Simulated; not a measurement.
Stepwise reaction of `C=CC[SiH3]` with hydrogen fluoride, as a gas-phase model of exchange steps in deposition or etching. ΔE in kJ/mol; ΔG adds harmonic PBE0-D4 terms to CCSD(T)/CBS, at 1 bar.

Gas-phase electronic energies from the program, PBE0-D4/def2-TZVP geometries. CBS: MP2 limit from def2 TZ/QZ plus the TZ coupled-cluster correction, frozen cores. This one scheme is used for every species. DFT in def2-TZVPP. B3LYP here is the variant with VWN-RPA as its local correlation; programs differ in this. Each species was taken in one conformer, which may not be the lowest.

```json
{"step": "1", "reaction": "`C=CC[SiH3]` + H–F → `C=CC[SiH2]F` + H₂", "PBE-D4": "-109.7", "B3LYP-D4": "-118.8", "ωB97M-V": "-119.4", "CCSD(T)/CBS": "-116.0", "ΔG(500 K)": "-114.6"}
{"step": "2", "reaction": "`C=CC[SiH2]F` + H–F → `C=CC[SiH](F)F` + H₂", "PBE-D4": "-131.0", "B3LYP-D4": "-139.5", "ωB97M-V": "-140.0", "CCSD(T)/CBS": "-136.0", "ΔG(500 K)": "-134.0"}
```

By hand: ΔE of the 2 steps together at CCSD(T)/CBS.

(-116.0) + (-136.0) = -252.0 kJ/mol, or -126.0 kJ/mol a step.

In ΔE each step is lower than the one before. All are downhill at CCSD(T)/CBS. ΔG lies between -134.0 and -114.6 kJ/mol a step. PBE-D4 differs from CCSD(T)/CBS by 5.0 to 6.3 kJ/mol a step. Isolated molecules leave out the surface, adducts and barriers. Largest T1 diagnostic: 0.011.

Wall-clock times of runs on species here: PBE0-D4/def2-TZVP vibrational analysis (5 runs), 0.15 s to 5.9 min each. They ran on 2 to 4 threads of AMD EPYC 7R13 or Arm Neoverse N1 (where recorded), plus one NVIDIA H100 GPU for one of the runs. Some shared hosts and GPUs; development build.
